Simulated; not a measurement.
Reactions of CH5GaOS (`C[O][GaH][SH]`).

Isolated molecules relaxed with PBE0-D4/def2-TZVP; ΔE leaves out vibrations. CBS: MP2 limit from def2 TZ/QZ plus the TZ coupled-cluster correction, frozen cores. This one scheme is used for every species, atoms too. DFT in def2-TZVPP. No spin–orbit coupling; open shells (•) take unrestricted orbitals. Spin–orbit coupling would lower the free atoms: a little for Cl. Elements past krypton have def2 core potentials. Bonds to Br, Ga, In, Se, Te are less sure, by a few kJ/mol each and by 10 to 20 or more in all where they break to atoms, as the def2 sets lack core-valence functions. Scalar relativity is left out up to krypton. One conformer a species, not always the lowest.

| reaction | ωB97X-V (eV) | ωB97M-V (eV) | r2SCAN-D4 (eV) | PBE0-D4 (eV) | CCSD(T)/CBS(def2) (eV) |
| --- | --- | --- | --- | --- | --- |
| `C[O][GaH][SH]` + `OC(F)(Br)[TeH]` → `C[O][Ga]([SH])[Br]` + `OC(F)[TeH]` | -2.01 | -1.99 | -2.00 | -2.03 | -2.04 |
| `C[O][GaH][SH]` + H₂O → `[OH][GaH][SH]` + CH₃OH | -0.04 | -0.03 | -0.02 | -0.02 | 0.01 |
| `C[O][GaH][SH]` + Cl• → `C[O][Ga][SH]`• + HCl | -0.92 | -1.04 | -1.12 | -1.08 | -0.92 |
| `C[O][GaH][SH]` + `[F][In]([F])[F]` → `[F][GaH][SH]` + `C[O][In]([F])[F]` | -0.08 | -0.08 | -0.09 | -0.08 | -0.08 |
| `C[O][GaH][SH]` + `N[SiH2]N` → `C[SiH](N)N` + `[OH][GaH][SH]` | -1.05 | -1.10 | -1.10 | -1.09 | -1.11 |
| `C[O][GaH][SH]` + `[NH2][Al]([NH2])[OH]` → `C[O][Al]([NH2])[NH2]` + `[OH][GaH][SH]` | 0.01 | 0.01 | 0.02 | 0.01 | 0.03 |
| `C[O][GaH][SH]` + `[CH3][Al]([OH])[Br]` → `C[O][GaH][OH]` + `[CH3][Al]([SH])[Br]` | 0.58 | 0.61 | 0.61 | 0.60 | 0.58 |
| `C[O][GaH][SH]` + `C[O][Ga]([OH])[O]C` → `[OH][GaH][SH]` + `C[O][Ga]([O]C)[O]C` | 0.03 | 0.03 | 0.04 | 0.04 | 0.03 |
| `C[O][GaH][SH]` + `[F][In]([F])[SeH]` → `C[O][GaH][SeH]` + `[F][In]([F])[SH]` | 0.12 | 0.12 | 0.13 | 0.12 | 0.12 |
| `C[O][GaH][SH]` + `OCO[SiH3]` → `[SiH3][O][GaH][SH]` + `COCO` | -0.45 | -0.46 | -0.44 | -0.45 | -0.47 |

Largest T1 diagnostic: 0.018, for `[F][In]([F])[F]`.

Wall times of runs on species here (2 to 16 atoms): PBE0-D4/def2-TZVPP single point (27 runs), 0.2 to 7.5 s each on 2 to 4 threads, plus one NVIDIA H100 GPU for 2 of the runs; PBE0-D4/def2-TZVP vibrational analysis (25 runs), 0.8 s to 2.9 min each on 2 to 4 threads, plus one NVIDIA H100 GPU for 4 of the runs. They ran on various AMD EPYC and Arm Neoverse processors (where recorded). Some hosts and some GPUs were shared, and the program was a development build.
